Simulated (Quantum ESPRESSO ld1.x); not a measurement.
Fr72+, configuration [Ne] 3s2 3p3. Method: Dirac Kohn-Sham, LDA (Slater exchange, VWN5 correlation), spin-unpolarised, spherical densities, point nucleus; open shells fill j = l - 1/2 first; computed with ld1.x of Quantum ESPRESSO 7.5.

Unscreened Slater integrals over Kohn-Sham orbitals (hartree). Large and small components are both included. Empty in this configuration: 3d3/2, 3d5/2, 4p1/2, 4p3/2, 4s1/2.

integral,value
"F0(4p3/2,4p3/2)",3.0934
"F2(4p3/2,4p3/2)",1.5706
"F0(4p3/2,4p1/2)",3.1938
"G2(4p3/2,4p1/2)",1.5511
"F0(4p3/2,4s1/2)",3.1463
"G1(4p3/2,4s1/2)",2.0668
"F0(4p3/2,3d5/2)",3.8961
"F2(4p3/2,3d5/2)",1.1898
"G1(4p3/2,3d5/2)",0.37100
"G3(4p3/2,3d5/2)",0.38510
"F0(4p3/2,3d3/2)",3.9235
"F2(4p3/2,3d3/2)",1.1677
"G1(4p3/2,3d3/2)",0.37080
"G3(4p3/2,3d3/2)",0.37723
"F0(4p1/2,4p1/2)",3.3117
"F0(4p1/2,4s1/2)",3.2550
"G1(4p1/2,4s1/2)",2.1013
"F0(4p1/2,3d5/2)",4.1097
"G3(4p1/2,3d5/2)",0.42408
"F0(4p1/2,3d3/2)",4.1405
"G1(4p1/2,3d3/2)",0.41414
"F0(4s1/2,4s1/2)",3.2062
"F0(4s1/2,3d5/2)",3.9907
"G2(4s1/2,3d5/2)",0.39030
"F0(4s1/2,3d3/2)",4.0176
"G2(4s1/2,3d3/2)",0.38600
"F0(3d5/2,3d5/2)",6.7243
"F2(3d5/2,3d5/2)",3.5080
"F4(3d5/2,3d5/2)",2.2774
"F0(3d5/2,3d3/2)",6.8294
"F2(3d5/2,3d3/2)",3.5371
"G2(3d5/2,3d3/2)",3.4312
"G4(3d5/2,3d3/2)",2.2260
"F0(3d3/2,3d3/2)",6.9422
"F2(3d3/2,3d3/2)",3.5755

The run behind this needed 0.63 s of wall time on one thread (processor not recorded).
